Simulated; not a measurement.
Reaction (formal exchange of groups at a Zn–Si bond): `FC[SiH2][ZnH]` + CH₄ → `[CH3][ZnH]` + `FC[SiH3]`

Isolated molecules relaxed with PBE0-D4/def2-TZVP; ΔE leaves out vibrations. CBS: MP2 limit from def2 TZ/QZ plus the TZ coupled-cluster correction, frozen cores. This one scheme is used for every species. DFT in def2-TZVPP. B3LYP here is the variant with VWN-RPA as its local correlation; programs differ in this. Scalar relativity is left out up to krypton. One conformer a species, not always the lowest.

| level | ΔE (kJ/mol) | difference from CCSD(T)/CBS |
| --- | --- | --- |
| PBE-D4 | 51.5 | 9.2 |
| BLYP-D4 | 47.1 | 4.8 |
| PBE0-D4 | 51.5 | 9.2 |
| B3LYP-D4 | 47.4 | 5.1 |
| r2SCAN0-D4 | 47.6 | 5.3 |
| ωB97X-V | 43.7 | 1.4 |
| BLYP | 44.5 | 2.2 |
| RPA@PBE/def2-TZVPP | 36.6 | -5.7 |
| MP2/def2-TZVPP | 34.4 | -7.9 |
| CCSD/def2-TZVPP | 40.9 | -1.4 |
| CCSD(T)/CBS | 42.3 | 0 |

Question: What do rigid-rotor, harmonic-oscillator terms from PBE0-D4/def2-TZVP frequencies (298.15 K, 1 bar) make of the CCSD(T)/CBS value? (Estimate.)

Answer: Computed: ΔZPE = -5.7 kJ/mol, ΔH = +34.0 kJ/mol, ΔS = 6 J/(mol·K), ΔG = +32.2 kJ/mol. Modes under 50 cm⁻¹ make the entropy rough.

Largest T1 diagnostic among the species: 0.014.

In def2-TZVPP, CCSD(T) changes the Hartree–Fock value by −4.7 kJ/mol (the triples alone add −0.2 kJ/mol) and MP2 changes it by −10.9 kJ/mol. Leaving LDA and LC-ωPBE aside and taking each functional with its dispersion term where it has one, the values, not all of them listed here, spread over 10.2 kJ/mol, from B2PLYP to HSE06-D4. LDA lies −5.3 kJ/mol from PBE without D4.

CCSD(T)/CBS has its own doubt, a few kJ/mol, so smaller differences from it don't rank the levels.

Wall-clock times of runs on species here (5 to 9 atoms): BLYP-D4/def2-TZVPP single point (4 runs), 0.25 to 1.8 s each; PBE-D4/def2-TZVPP single point (4 runs), 0.3 to 2 s each; LC-wPBE/def2-TZVPP single point (3 runs), 0.9 to 2.1 s each; r2SCAN0-D4/def2-TZVPP single point (4 runs), 0.5 to 4.2 s each; PBE0-D4/def2-TZVP relaxation (4 runs), 0.85 to 22 s each; PBE0-D4/def2-TZVP vibrational analysis (4 runs), 1.7 to 88 s each. They ran on 2 to 4 threads of Arm Neoverse V2 (where recorded). Some hosts were shared, so the times are rough. The program was a development build.
